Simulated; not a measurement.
Correlation energies from several functionals, in hartree. Species: No [Rn] 5f14 7s2; Ce4+ [Xe]; Fe3+ [Ar] 3d5; Ne3+ [He] 2s2 2p3. Calculated with a radial shooting solver on a logarithmic mesh with Libxc functionals: non-relativistic Kohn-Sham, PBE, spin-polarised, spherical densities, point nucleus. Every spin shell is full or empty, so the densities are truly spherical. Functionals are evaluated on that one density, not self-consistently.

functional       No     Ce4+     Fe3+      Ne3+
PW92        -10.973  -5.4023  -2.0229  -0.51019
Wigner      -5.5276  -2.9147  -1.1359  -0.28115
Chachiyo    -10.863  -5.3361  -1.9840  -0.49350
PBE         -6.6148  -3.0244  -1.0264  -0.19919
PBEsol      -7.3622  -3.4160  -1.1810  -0.24118
LYP         -5.6506  -2.8308  -1.0527  -0.22702
AM05        -10.394  -5.0455  -1.8581  -0.45631
TPSS        -6.6121  -3.0262  -1.0304  -0.20467
r2SCAN      -6.6953  -3.0349  -1.0260  -0.20269
B95         -8.2706  -3.7475  -1.2262  -0.23409

Time and hardware: 4 timed runs behind this needed 0.09 to 0.31 s of wall time each, on one thread (processor not recorded).
